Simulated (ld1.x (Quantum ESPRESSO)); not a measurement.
# Mn (Z = 25): ultrasoft pseudisation with PBEsol, scalar-relativistic reference atom.

| Property | Result |
| --- | --- |
| Element | manganese |
| Generator | ld1.x (Quantum ESPRESSO) 7.5 |
| Type | ultrasoft |
| Functional | PBEsol |
| Relativity | scalar-relativistic |
| Frozen core | [Ar] |
| Valence charge | 7 |
| Reference configuration | 3d5 4s2 4p0 |
| Partial waves | 4s (bound): rcut 0.65, rcutus 0.90 bohr; 4s channel at 0.05 Ry: rcut 0.65, rcutus 0.90 bohr; 4p (bound, empty): rcut 1.75, rcutus 2.35 bohr; 4p channel at 3.65 Ry: rcut 1.75, rcutus 2.35 bohr; 3d (bound): rcut 0.80, rcutus 0.90 bohr; 3d channel at 4.7 Ry: rcut 0.80, rcutus 0.90 bohr |
| Local potential | all-electron potential smoothed inside 0.70 bohr (lloc = -1) |
| Core correction | a·sin(br)/r model core inside 0.65 bohr |
| Augmentation charge | built from norm-conserving waves at rcut, not smoothed further |

All-electron outer shells of the reference configuration (PBEsol, scalar-relativistic, ld1.x):

```json
{"shell": "3s", "level (eV)": "-85.64", "outermost node (bohr)": "0.34", "outermost maximum (bohr)": "0.74"}
{"shell": "3p", "level (eV)": "-54.48", "outermost node (bohr)": "0.31", "outermost maximum (bohr)": "0.75"}
{"shell": "3d", "level (eV)": "-6.79", "outermost node (bohr)": "–", "outermost maximum (bohr)": "0.76"}
{"shell": "4s", "level (eV)": "-5.12", "outermost node (bohr)": "1.05", "outermost maximum (bohr)": "2.51"}
{"shell": "4p", "level (eV)": "-1.35", "outermost node (bohr)": "1.16", "outermost maximum (bohr)": "3.38"}
```

(1) Does the generator finish with these settings?

## Answers

(1) No. ld1.x (Quantum ESPRESSO) 7.5 stopped with "run_pseudo: Errors in PS-KS equation": the pseudo-atom solver did not find the valence states with the expected number of nodes, which is the usual sign of a ghost state. The 4s radius of 0.65 bohr lies inside the outermost node of the all-electron wave at 1.05 bohr. Before that it printed "Warning: n=1, l=0 expected 0 nodes, found 1".

The calculation behind this lasted 1.1 s of wall time on one thread (processor not recorded).
